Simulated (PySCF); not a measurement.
# A series of tetrahedral complexes of Nb(IV)

All values are computed with PySCF: state-averaged CASSCF of the d shell with SC-NEVPT2, spin-free X2C, triple-zeta basis on the metal and double-zeta on the ligands, mean-field spin-orbit coupling; DFT geometries.

```json
{"complex": "Nb(OH)4", "point group": "C2", "M–L / Å": "1.91", "L–M–L / °": "101–121", "solvent": "none"}
{"complex": "Nb(CH3)4", "point group": "D2d", "M–L / Å": "2.15", "L–M–L / °": "106–111", "solvent": "none"}
{"complex": "Nb(NH2)4", "point group": "D2d", "M–L / Å": "1.99", "L–M–L / °": "107–114", "solvent": "none"}
{"complex": "NbBr4", "point group": "D2d", "M–L / Å": "2.41", "L–M–L / °": "107–111", "solvent": "none"}
{"complex": "NbCl4", "point group": "D2d", "M–L / Å": "2.26", "L–M–L / °": "107–115", "solvent": "none"}
{"complex": "NbF4", "point group": "D2d", "M–L / Å": "1.86", "L–M–L / °": "100–131", "solvent": "none"}
```

For Nb(OH)4, Nb(CH3)4, Nb(NH2)4, NbBr4, NbCl4, NbF4 the d shell alone is too small an active space: their values show what this model gives and aren't sound predictions.

(1) Rank by 10Dq at CASSCF level, lowest first.
A. Nb(OH)4
B. NbCl4
C. NbF4
D. Nb(CH3)4
E. Nb(NH2)4
F. NbBr4

(2) Rank by the spin-orbit constant ζ, lowest first.
A. Nb(NH2)4
B. NbCl4
C. Nb(CH3)4
D. NbF4
E. Nb(OH)4
F. NbBr4

(3) What are the ground states and moments?

In Nb(OH)4, Nb(CH3)4, Nb(NH2)4, NbBr4, NbCl4, NbF4 the symmetry is lower than cubic, so the total splitting isn't 10Dq alone: it holds the effect of the lower symmetry too.

Results:

(1) F (9128 cm⁻¹), B (10434 cm⁻¹), D (14145 cm⁻¹), A (14564 cm⁻¹), C (14931 cm⁻¹), E (15753 cm⁻¹).

(2) C (301 cm⁻¹), F (322 cm⁻¹), A (412 cm⁻¹), B (440 cm⁻¹), E (462 cm⁻¹), D (506 cm⁻¹).

(3) 
| complex | shell | ground state (NEVPT2) | total orbital splitting (CASSCF fit) / cm⁻¹ | μeff(300 K) / μB |
| --- | --- | --- | --- | --- |
| Nb(OH)4 | d1 | 2A (from 2E) | 25324 | 1.68 |
| Nb(CH3)4 | d1 | 2B1 (from 2E) | 15065 | 1.69 |
| Nb(NH2)4 | d1 | 2B1 (from 2E) | 27436 | 1.70 |
| NbBr4 | d1 | 2B1 (from 2E) | 9748 | 1.66 |
| NbCl4 | d1 | 2A1 (from 2E) | 13161 | 1.65 |
| NbF4 | d1 | 2A1 (from 2E) | 33606 | 1.66 |

Run times: 6 timed runs behind this (inputs of 5 to 17 atoms) took 5.6 to 42 s of wall time each (median 8.9 s), on one thread of various AMD EPYC and Arm Neoverse processors. The hosts were shared, so the times are rough.
